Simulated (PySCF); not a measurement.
# A survey of ²⁹Si NMR shifts

PySCF 2.14.0 with density-fitted response routines calculation with NMR shieldings at PBE0/pcSseg-1/GIAO and coordinates at the GFN2-xTB level; one computed conformer, fast rotation and ring inversion assumed for equivalent nuclei, non-relativistic, no solvent model.

Shieldings were converted by a linear fit to measured shifts: ²⁹Si (scatter 8.9 ppm rms, 25.8 ppm with the 6 outliers that the fit left out vs TMS, solution or neat liquid). A few per cent of atoms miss by over 2 rms, more outside the fitted compound classes.

Problem. Give the ²⁹Si shifts of `CCO[Si@H]([SiH2]N)N(C)C`, `NCC1([Si@H](F)N[SiH3])CC1`, `CN(C)[Si@H](N)/C(F)=C\[SiH3]`, `F/C=C/CO[SiH3]`, `C[C@@H]1N[SiH2]N(C)[SiH2][C@H]1F`, `F[C@H]1CCN([SiH2]N[SiH3])C1`, `F[C@@H]1CN([SiH3])C[C@H]1N[SiH3]`.

Solution. 
| compound | environment | δ (ppm) |
| --- | --- | --- |
| [CH3:1][CH2:2][O:3][Si@H:4]([SiH2:5][NH2:6])[N:7]([CH3:8])[CH3:9] | Si4: silicon bonded to N, O, Si, H | -17.3 |
| [CH3:1][CH2:2][O:3][Si@H:4]([SiH2:5][NH2:6])[N:7]([CH3:8])[CH3:9] | Si5: silicon bonded to N, Si, 2 H | -67.0 |
| [NH2:1][CH2:2][C:3]1([Si@H:4]([F:5])[NH:6][SiH3:7])[CH2:8][CH2:9]1 | Si4: silicon bonded to C, F, N, H | -12.2 |
| [NH2:1][CH2:2][C:3]1([Si@H:4]([F:5])[NH:6][SiH3:7])[CH2:8][CH2:9]1 | Si7: silicon bonded to N, 3 H | -54.1 |
| [CH3:1][N:2]([CH3:3])[Si@H:4]([NH2:5])/[C:6]([F:7])=[CH:8]\[SiH3:9] | Si4: silicon bonded to C, 2 N, H | -36.0 |
| [CH3:1][N:2]([CH3:3])[Si@H:4]([NH2:5])/[C:6]([F:7])=[CH:8]\[SiH3:9] | Si9: silicon bonded to C, 3 H | -77.6 |
| F/C=C/CO[SiH3] | silicon bonded to O, 3 H | -35.7 |
| [CH3:1][C@@H:2]1[NH:3][SiH2:4][N:5]([CH3:6])[SiH2:7][C@H:8]1[F:9] | Si7: silicon bonded to C, N, 2 H, in a 6-membered ring | -34.1 |
| [CH3:1][C@@H:2]1[NH:3][SiH2:4][N:5]([CH3:6])[SiH2:7][C@H:8]1[F:9] | Si4: silicon bonded to 2 N, 2 H, in a 6-membered ring | -35.9 |
| [F:1][C@H:2]1[CH2:3][CH2:4][N:5]([SiH2:6][NH:7][SiH3:8])[CH2:9]1 | Si6: silicon bonded to 2 N, 2 H | -29.9 |
| [F:1][C@H:2]1[CH2:3][CH2:4][N:5]([SiH2:6][NH:7][SiH3:8])[CH2:9]1 | Si8: silicon bonded to N, 3 H | -56.7 |
| [F:1][C@@H:2]1[CH2:3][N:4]([SiH3:5])[CH2:6][C@H:7]1[NH:8][SiH3:9] | Si5: silicon bonded to N, 3 H | -53.0 |
| [F:1][C@@H:2]1[CH2:3][N:4]([SiH3:5])[CH2:6][C@H:7]1[NH:8][SiH3:9] | Si9: silicon bonded to N, 3 H | -53.7 |

Problem. Order these by ²⁹Si shift, lowest first.
A. C=C[C@H](F)[SiH2]O
B. O=C([SiH3])CCF
C. CO[C@@]1(F)C[SiH2]1
D. C[SiH2]O/C=C/F
E. O=C[C@H]([SiH3])CF

Solution. C (-109.9 ppm, silicon bonded to 2 C, 2 H, in a 3-membered ring), B (-77.9 ppm, silicon bonded to C, 3 H), E (-67.7 ppm, silicon bonded to C, 3 H), A (-31.7 ppm, silicon bonded to C, O, 2 H), D (-17.5 ppm, silicon bonded to C, O, 2 H).

Cost: 12 timed runs behind this (PBE0/pcSseg-1 NMR shielding; inputs of 13 to 25 atoms) took 15 to 85 s of wall time each (median 51 s), on one thread of various Arm Neoverse and Intel Xeon processors. The hosts were shared, so the times are rough.
